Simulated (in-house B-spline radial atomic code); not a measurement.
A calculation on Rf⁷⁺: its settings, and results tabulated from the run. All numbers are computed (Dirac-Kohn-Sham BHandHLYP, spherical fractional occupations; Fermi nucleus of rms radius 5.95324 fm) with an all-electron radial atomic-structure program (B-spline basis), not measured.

Command:
```bash
python run_scf.py task.json out
```
Settings (nuclear radius in fm, mass in u):
```
Z                104
configuration    [Rn] 5f11
hamiltonian      dirac
method           bhandhlyp
spin_polarised   False
nucleus          fermi
rms_radius       5.95324
atomic_mass      267.12179
speed_of_light   137.035999084
```

Output (hartree, bohr):
```
 radial grid: 67 intervals, B-splines of order 8, outer radius 24.9351 bohr

 iter        energy (Eh)    residual
    1      -38655.536946    2.74e+00
    2      -38680.141440    8.84e-01
    3      -38693.070306    2.23e-01
    4      -38693.765203    7.09e-02
    5      -38693.827810    2.07e-02
    6      -38693.835390    5.68e-03
    7      -38693.836034    1.11e-03
    8      -38693.836070    1.21e-04
    9      -38693.836070    4.83e-06
   10      -38693.836070    3.00e-07

 total energy                    -38693.83607
 kinetic                           51311.3195
 electron-nucleus                -103178.8514
 Hartree                           13768.2604
 exact exchange                     -290.2553
 exchange-correlation               -304.3094

 first-order corrections (not in the total)
   Gaunt                            66.4516
   retardation                      -6.8728
   frequency dependence             -1.8084
   self-energy                      59.3316
   Uehling                         -18.2663
   Wichmann-Kroll                    1.0973
   recoil                            0.0417

 orbital      occ     eigenvalue          <r>       <r^2>       <1/r>       r_max    small
 1s1/2      2.000     -5795.6498    0.0112459  0.00018137     155.779    0.006358  1.71e-01
 2s1/2      2.000     -1144.1794    0.0462459  0.00261191     40.6683     0.03977  4.13e-02
 2p1/2      2.000     -1109.2460    0.0366496  0.00173832     40.8132     0.02715  4.17e-02
 2p3/2      4.000      -844.8265    0.0486439  0.00288924     26.3049     0.03777  3.32e-02
 3s1/2      2.000      -304.4736      0.12136   0.0170392     14.5235      0.1133  1.44e-02
 3p1/2      2.000      -288.1217     0.113041   0.0150735     14.4684      0.1039  1.44e-02
 3p3/2      4.000      -225.0237     0.134404   0.0210516     10.6149      0.1246  1.19e-02
 3d3/2      4.000      -199.6620     0.115124   0.0155673     10.5072     0.09491  1.18e-02
 3d5/2      6.000      -187.9795     0.121167    0.017117     9.84426      0.1002  1.12e-02
 4s1/2      2.000       -86.7820     0.261168   0.0771978     6.21432       0.251  5.47e-03
 4p1/2      2.000       -79.0388     0.257571   0.0757266     6.11429      0.2458  5.38e-03
 4p3/2      4.000       -61.5097     0.297128    0.100351     4.81421      0.2842  4.44e-03
 4d3/2      4.000       -49.3890     0.289912   0.0968221     4.64001      0.2706  4.21e-03
 4d5/2      6.000       -46.3478     0.301048    0.104168     4.40528      0.2811  4.00e-03
 5s1/2      2.000       -23.8692     0.526681    0.310266     2.83008      0.5069  1.94e-03
 5p1/2      2.000       -20.5386     0.539876    0.327472     2.72135      0.5151  1.84e-03
 5p3/2      4.000       -15.8287     0.619771     0.43104     2.22805      0.5891  1.48e-03
 4f5/2      6.000       -30.3909     0.282158    0.092212     4.17205      0.2329  3.64e-03
 4f7/2      8.000       -29.5318     0.287414   0.0955229     4.08433      0.2373  3.55e-03
 5d3/2      4.000       -10.9055     0.668212    0.506162     2.01634      0.6178  1.25e-03
 5d5/2      6.000       -10.1994      0.69411    0.545871     1.92234      0.6404  1.17e-03
 6s1/2      2.000        -6.5978      1.10089     1.34839     1.24494       1.032  5.43e-04
 6p1/2      2.000        -5.4244      1.17992     1.55308     1.14948       1.093  4.75e-04
 6p3/2      4.000        -4.4464      1.37105     2.09164    0.950844       1.269  3.56e-04
 5f5/2      4.714        -4.4739     0.857091    0.857062     1.51445      0.7214  7.68e-04
 5f7/2      6.286        -4.3483     0.875941    0.895324     1.47845      0.7352  7.39e-04
```

Time taken, with all properties: 3.2 s on 1 thread of Intel(R) Xeon(R) Platinum 8375C CPU @ 2.90GHz, on a shared host.

For the Dirac Hamiltonian the kinetic term is c α·p + (β - 1)c².

Caution: exact exchange at fractional occupations of open shells leaves self-interaction of up to several eV.
